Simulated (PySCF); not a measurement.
Species: (Me)3Zr-NH-SiH3, C3H13NSiZr (singlet state).
Z-matrix (Å and degrees, PBE0-D3(BJ)/def2-SVP geometry), rows numbered from 1:
```
Zr
C   1  2.2214
C   1  2.2221  2  109.07
C   1  2.2214  2  106.63  3   118.00
N   1  2.0409  2  109.34  3  -123.35
Si  5  1.7417  1  121.50  2   -56.46
H   2  1.1057  1  111.30  3  -154.19
H   2  1.1046  1  113.26  3    84.80
H   2  1.1068  1  109.86  3   -35.43
H   3  1.1060  1  112.11  2   -64.80
H   3  1.1061  1  112.16  2   174.22
H   3  1.1063  1  110.69  2    54.69
H   4  1.1069  1  110.14  2   -86.79
H   4  1.1059  1  110.26  2    31.34
H   4  1.1042  1  114.11  2   152.07
H   5  1.0208  1  122.66  2   122.40
H   6  1.4975  5  113.42  1   116.29
H   6  1.4974  5  113.16  1  -120.69
H   6  1.4986  5  105.37  1    -2.15
```

Method: TDDFT wB97X-D/def2-SVPD, vertical, gas phase, core orbitals frozen in the response, def2 core potentials past Kr in PySCF. Spin–orbit coupling is left out.

Frontier orbitals with the atoms that hold most of them (Löwdin shares over 4%, at most four atoms; ? is withheld):

```json
{"orbital": "LUMO+2", "ε (eV)": "1.30", "atoms": "Zr1 49%, Si6 9%, H16 6%"}
{"orbital": "LUMO+1", "ε (eV)": "1.05", "atoms": "Zr1 68%, C3 8%, C2 5%, C4 5%"}
{"orbital": "LUMO", "ε (eV)": "?", "atoms": "?"}
{"orbital": "HOMO", "ε (eV)": "-9.15", "atoms": "C4 22%, Zr1 21%, C2 19%, N5 14%"}
{"orbital": "HOMO-1", "ε (eV)": "-9.33", "atoms": "?"}
{"orbital": "HOMO-2", "ε (eV)": "-9.64", "atoms": "C3 31%, Zr1 18%, C2 13%, C4 12%"}
{"orbital": "HOMO-3", "ε (eV)": "-9.73", "atoms": "N5 41%, Zr1 16%, Si6 11%, C4 7%"}
```

(1) Give the leading atoms of the LUMO.

(2) Give the leading atoms of the HOMO-1.

(3) What is the LUMO energy, and the HOMO–LUMO gap?

## Answers

(1) Zr1 (bonded to 3 C and N) 69%; N5 (bonded to Si, Zr and H) 6%; C3 (bonded to Zr and 3 H) 5%; C2 (bonded to Zr and 3 H) 5%. By element: zirconium 69%, carbon 10% or more, nitrogen 6%.

(2) Zr1 (bonded to 3 C and N) 28%; C3 (bonded to Zr and 3 H) 23%; C2 (bonded to Zr and 3 H) 17%; C4 (bonded to Zr and 3 H) 13%. By element: carbon 53%, zirconium 28%.

(3) ε(LUMO) = 0.80 eV; the gap is 9.95 eV (0.3655 hartree).

**Question.** The HOMO–LUMO gap is 9.95 eV. Where does the response calculation put the lowest singlet, and from which orbitals?

**Answer.** S1 is at 4.65 eV (f = 0.0005), 5.29 eV below the gap, made of HOMO→LUMO (84%), HOMO-3→LUMO (10%). 

**Question.** Give energy, strength and leading configuration of S1, S2, S3, S4 and S5, and follow the Löwdin shares of the leading atoms from the occupied to the empty orbital.

**Answer.** 
- S1 (4.65 eV, f 0.0005), HOMO→LUMO (84%): C4 22% → at most 5%, Zr1 21% → 69%, N5 14% → 6%; the Löwdin share of zirconium is 21% in HOMO and 69% in LUMO
- S2 (4.86 eV, f 0.0011), HOMO-1→LUMO (84%): Zr1 28% → 69%, C3 23% → 5%, N5 at most 14% → 6%; the Löwdin share of zirconium is 28% in HOMO-1 and 69% in LUMO
- S3 (5.00 eV, f 0.0007), HOMO-1→LUMO+1 (91%): Zr1 28% → 68%, C3 23% → 8%; the Löwdin share of zirconium is 28% in HOMO-1 and 68% in LUMO+1
- S4 (5.14 eV, f 0.0023), HOMO→LUMO+1 (75%): C4 22% → 5%, Zr1 21% → 68%, C3 at most 15% → 8%; the Löwdin share of zirconium is 21% in HOMO and 68% in LUMO+1
- S5 (5.31 eV, f 0.0001), HOMO-2→LUMO (92%): C3 31% → 5%, Zr1 18% → 69%, N5 at most 13% → 6%; the Löwdin share of zirconium is 18% in HOMO-2 and 69% in LUMO

Orbitals of the list HOMO-3 to LUMO+2 that lie within 0.01 eV of each other are written together with a slash and their weights summed (≥ marks a lower bound); for degenerate orbitals outside that list single weights are arbitrary.

The TDDFT wB97X-D/def2-SVPD run behind this (19 atoms in its input) needed 81 s of wall time on one thread of Arm Neoverse V1, with a peak memory of 1.3 GiB. The host was shared with other jobs.
